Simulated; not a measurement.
Species: the plutonium ion Pu4+. Configuration: [Rn] 5f4.

Calculated with a radial shooting solver on a logarithmic mesh with Libxc functionals: Dirac Kohn-Sham, PBE, spin-unpolarised, spherical densities, finite nucleus; open shells fill j = l - 1/2 first; Fermi nuclear charge, rms radius 5.8948 fm.

Energy parts (eV):
part                       energy
total                  -807280.43
kinetic                 998767.12
electron-nucleus      -2089028.22
Hartree                 296495.59
exchange-correlation    -13514.91

Orbitals (lengths in bohr, moments of r in powers of bohr; <r^-3> diverges for s and p1/2):
orbital  occ.  eigenvalue (eV)      <r>  <r^-3>
1s1/2       2        -121912.0  0.01323       -
2s1/2       2        -22991.30  0.05470       -
2p1/2       2        -22214.48  0.04413       -
2p3/2       4        -17953.77  0.05463   38220
3s1/2       2        -5875.785   0.1425       -
3p1/2       2        -5516.027   0.1336       -
3p3/2       4        -4528.810   0.1525    9569
3d3/2       4        -3953.303   0.1313    1707
3d5/2       6        -3755.359   0.1369    1297
4s1/2       2        -1547.053   0.3092       -
4p1/2       2        -1382.647   0.3070       -
4p3/2       4        -1122.441   0.3439    2555
4d3/2       4        -859.2804   0.3398   429.5
4d5/2       6        -811.7306   0.3507   317.3
4f5/2       6        -465.5804   0.3379   79.41
4f7/2       8        -452.9549   0.3432   74.11
5s1/2       2        -378.8308   0.6399       -
5p1/2       2        -313.7052   0.6634       -
5p3/2       4        -250.3745   0.7421   619.8
5d3/2       4        -154.3464   0.8240   87.33
5d5/2       6        -144.8513   0.8513   63.62
6s1/2       2         -88.9224    1.383       -
6p1/2       2         -69.1785    1.521       -
6p3/2       4         -57.7901    1.721   108.8
5f5/2       4         -43.2869    1.220   8.142
5f7/2       0         -42.0541    1.246   7.452
6d3/2       0         -34.1035    2.233   10.63
6d5/2       0         -32.9549    2.305   7.737
7s1/2       0         -31.3260    2.957       -
7p1/2       0         -25.7569    3.312       -
7p3/2       0         -23.1819    3.626   26.05

The highest occupied level is 5f5/2 at -43.287 eV. For comparison, the ionisation energy in NIST's Atomic Spectra Database is 49 eV (theoretical). In exact Kohn-Sham theory the highest level is minus the ionisation energy, but local and semilocal functionals leave it too shallow, through self-interaction and a potential that decays too fast; potentials with the right tail come closer. Summed over all electrons, <r^2> = 46.82 bohr^2, which gives a Langevin (diamagnetic) susceptibility term of -37.1 x 10^-6 cm^3/mol. The electron density at the nucleus is 7.245e+06 e/bohr^3.

Beside tabulated values, note that spin-unpolarised runs miss the spin-polarisation part of the exchange energy of open shells.

The run behind this took 0.28 s of wall time on one thread (processor not recorded).
